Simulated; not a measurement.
The numbers below are computed, except where a source is named.
All-electron atom: Tm I in [Xe] 4f13 6s1 7s1 (not the ground configuration). Level of theory: non-relativistic Kohn-Sham, revTPSS, spin-unpolarised, spherical densities, point nucleus; meta-GGA in the generalised Kohn-Sham scheme; relativity is left out, which matters for an element this heavy (a radial shooting solver on a logarithmic mesh with Libxc functionals).

Unscreened Slater integrals over Kohn-Sham orbitals (cm^-1). Empty in this configuration: 6p.

integral    value
F0(7s,7s)   19065
F0(7s,6s)   23623
G0(7s,6s)  1220.0
F0(7s,4f)   25444
G3(7s,4f)  234.38
F0(7s,5p)   25068
G1(7s,5p)  483.55
F0(7s,6p)   22755
G1(7s,6p)  3326.6
F0(6s,6s)   49723
F0(6s,4f)   65297
G3(6s,4f)  1834.7
F0(6s,5p)   62458
G1(6s,5p)  4031.9
F0(6s,6p)   41836
G1(6s,6p)   25612
F0(4f,4f)  271170
F2(4f,4f)  126310
F4(4f,4f)   78777
F6(4f,4f)   56547
F0(4f,5p)  158300
F2(4f,5p)   50357
G2(4f,5p)   25257
G4(4f,5p)   19429
F0(4f,6p)   49629
F2(4f,6p)  4215.1
G2(4f,6p)  1072.5
G4(4f,6p)  948.03
F0(5p,5p)  130110
F2(5p,5p)   69881
F0(5p,6p)   48101
F2(5p,6p)  8879.2
G0(5p,6p)  1626.0
G2(5p,6p)  2128.7
F0(6p,6p)   36949
F2(6p,6p)   19435

Derived for the open shells (J is the average intra-shell exchange parameter used in DFT+U). 4f: F4/F2 = 0.624, F6/F2 = 0.448, J = (286 F2 + 195 F4 + 250 F6)/6435 = 10200 cm^-1.

Run time: the run behind this took 0.21 s (wall time) on one thread (processor not recorded).
